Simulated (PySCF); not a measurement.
C4H12Si.
Atom-mapped SMILES: `[CH3:1][C:2]([CH3:3])([CH3:4])[SiH3:5]` (hydrogens: H6, H7, H8 on C1; H9, H10, H11 on C3; H12, H13, H14 on C4; H15, H16, H17 on Si5)

Structure used (GFN2-xTB), in Å, numbered top down from 1:
```xyz
17
C4H12Si angstrom
C     -0.5257   -0.8417    1.2060
C     -0.0829   -0.0342   -0.0151
C     -0.0698   -0.9566   -1.2352
C     -1.0961    1.0856   -0.2570
Si     1.6618    0.7037    0.2784
H     -1.5175   -1.2650    1.0438
H     -0.5680   -0.2132    2.0937
H      0.1631   -1.6618    1.4003
H      0.2240   -0.4132   -2.1313
H     -1.0616   -1.3771   -1.4051
H      0.6258   -1.7814   -1.0919
H     -2.0905    0.6705   -0.4246
H     -1.1500    1.7537    0.6004
H     -0.8249    1.6739   -1.1317
H      1.6228    1.5840    1.4480
H      2.6131   -0.3847    0.5130
H      2.0693    1.4695   -0.9014
```

Level of theory: TDDFT PBE0/def2-SVPD, vertical, gas phase, core orbitals frozen in the response in PySCF.

Ground-to-excited transition dipoles (e·a0, same axes as the geometry; the sign carries no meaning), for the states with f of 0.002 or more among the lowest 7:

| state | E (hartree) | μx | μy | μz |
| --- | --- | --- | --- | --- |
| S1 | 0.2664 | 0.125 | 0.052 | 0.021 |
| S2 | 0.2947 | -1.314 | -0.557 | -0.218 |
| S3 | 0.2964 | 0.059 | -0.108 | -0.100 |
| S4 | 0.2965 | -0.044 | 0.092 | -0.125 |
| S5 | 0.3122 | 0.294 | 0.124 | 0.049 |
| S6 | 0.3159 | 0.032 | 0.141 | -0.554 |
| S7 | 0.3159 | -0.235 | 0.510 | 0.117 |

Problem. Work out the oscillator strengths.

Solution. f = (2/3) ΔE |μ|² with ΔE in hartree (27.2114 eV).

```
state  |μ|² (au)  |μ| (D)      f
   S1      0.019     0.35  0.003
   S2      2.084     3.67  0.409
   S3      0.025     0.40  0.005
   S4      0.026     0.41  0.005
   S5      0.104     0.82  0.022
   S6      0.328     1.46  0.069
   S7      0.329     1.46  0.069
```

Problem. Which bond between heavy atoms lies closest to the direction of the S2 transition dipole?

Solution. C2–Si5, at 0° from it; next C1–C2, C2–C3 and C2–C4 at 70°.

Problem. What angle do the transition dipoles of S2 and S5 make?

Solution. |cos θ| = |μa·μb| / (|μa| |μb|) = 1.00, so θ ≈ 0° (taken between 0 and 90°, since the signs are arbitrary).

Problem. How is the summed strength of these states shared among x, y and z?

Solution. (2/3) Σ ΔE μα² gives 0.373 for x, 0.128 for y and 0.083 for z, 0.583 in all.

Problem. What peak molar absorption coefficient would the strongest computed level give as a lone Gaussian band 0.5 eV wide at half height?

Solution. ε(max) = 2.175×10⁸ f / FWHM, with the width in cm⁻¹. S2: 2.175×10⁸ × 0.4094 / 4033 ≈ 22000 L mol⁻¹ cm⁻¹.

S3/S4 and S6/S7 coincide within about 0.01 eV; within a degenerate level the directions of the single components are arbitrary.

Hardware: one thread, Arm Neoverse V2, on a shared host. Cost: 28 s.

Without π bonds the low states may be Rydberg-like; a valence basis with one diffuse set may place them up to an eV too high.
